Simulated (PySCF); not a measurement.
**Frontier levels across methods**

Species: 3-hydroxypyridine, C5H5NO.
Geometry (PBE0-D3(BJ)/def2-SVP, Å), atoms numbered from 1 in this order:
```xyz
12
C5H5NO angstrom
O      2.0711    0.5606   -0.3363
C      0.8206    0.1165   -0.1113
C     -0.2602    0.9483   -0.4118
C     -1.5437    0.4729   -0.1726
C     -1.7070   -0.8094    0.3554
N     -0.6792   -1.6023    0.6418
C      0.5473   -1.1531    0.4152
H      2.7028   -0.1215   -0.0819
H     -0.0746    1.9426   -0.8233
H     -2.4149    1.0930   -0.3945
H     -2.7079   -1.2076    0.5529
H      1.3809   -1.8275    0.6598
```

Basis pcSseg-1 throughout (PySCF), one geometry. Geometry: PBE0-D3(BJ)/def2-SVP, one conformer, isolated molecule.

Question: How do the orbital energies, the gap and the dipole change with the method?

Answer: 
```csv
method,kind,HOMO (eV),LUMO (eV),gap (eV),μ (D),SCF cycles
BLYP,GGA,-5.71,-1.55,4.16,1.45,15
OPBE,GGA,-5.82,-1.62,4.20,1.48,16
LDA,LDA,-5.95,-1.97,3.98,1.48,15
B97-2,global hybrid,-6.72,-0.87,5.85,1.36,13
B3LYP,global hybrid,-6.73,-1.00,5.73,1.36,14
PBE0,global hybrid,-6.96,-0.82,6.14,1.36,14
CAM-B3LYP,range-separated hybrid,-8.16,0.30,8.46,1.31,13
LC-wPBE,range-separated hybrid,-9.43,1.30,10.73,1.31,14
```

The HOMO spans 3.72 eV, from BLYP down to LC-wPBE, and the gap runs from 3.98 eV (LDA) to 10.73 eV (LC-wPBE). Over the methods BLYP (0 %), OPBE (0 %), LDA (0 %), B97-2 (21 %), B3LYP (20 %), PBE0 (25 %), a straight line through the gap against the share of exact exchange rises by 0.81 eV for each 10 % (correlation coefficient 0.997). The dipole ranges from 1.31 D (LC-wPBE) to 1.48 D (LDA). This basis has no diffuse functions.

The vertical ΔSCF ionisation energy at CAM-B3LYP/def2-SVPD is 9.03 eV; −ε(HOMO) comes closest to it with LC-wPBE (9.43 eV).

Cost: 9 timed runs behind this (inputs of 12 atoms) took 11 to 80 s of wall time each (median 22 s), on one thread (processor not recorded). Among them: B3LYP/pcSseg-1 NMR shielding, 11 s; BLYP/pcSseg-1 NMR shielding, 16 s; B97-2/pcSseg-1 NMR shielding, 19 s; CAM-B3LYP/pcSseg-1 NMR shielding, 24 s; OPBE/pcSseg-1 NMR shielding, 29 s; TDDFT CAM-B3LYP/def2-SVPD, 80 s. Each time covers all that its run computed.
